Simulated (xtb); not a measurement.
xtb input:

```bash
xtb mol.xyz --gfn 2 --ohess tight --chrg 0 --uhf 2
```
mol.xyz:
```
5

W      0.03511872     0.02248069     0.03919937
O      1.29555510     0.24848851    -1.08948597
H      1.88595577     0.35591187    -1.90868014
O     -1.25603026    -0.25542129     1.14708838
H     -2.02009052    -0.34355271     1.78177685
```

Task: Predict the final energy.

Result: -11.55546 Eh (GFN2-xTB).
